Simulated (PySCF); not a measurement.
C2H5O, charge +1, singlet, geometry from GFN2-xTB.

Here is a job for PySCF.
```python
from pyscf import gto, scf, dft

mol = gto.M(
    atom='''
C    -0.040461    0.726125   -0.440623
O     0.132139    0.009983    0.799334
C    -0.003928   -0.734496   -0.428420
H     0.847631    1.277548   -0.733145
H    -0.976313    1.257962   -0.567089
H    -0.911969   -1.314489   -0.545597
H     0.910742   -1.245641   -0.712065
H    -0.660867   -0.005022    1.377479
''',
    basis='6-31g**',
    charge=1,
    spin=0,
    verbose=4,
)

mf = dft.RKS(mol)
mf.xc = 'tpss'
mf.kernel()
```

Give the HOMO-LUMO gap at the level PySCF with TPSS/6-31G**.

8.94 eV

Give the number of basis functions at the level TPSS/6-31G**.

67

Give the Mulliken (on the basis functions themselves) charges in atom order at the level TPSS/6-31G**.

C1 -0.07, O2 -0.30, C3 -0.07, H4 0.26, H5 0.25, H6 0.25, H7 0.26, H8 0.43
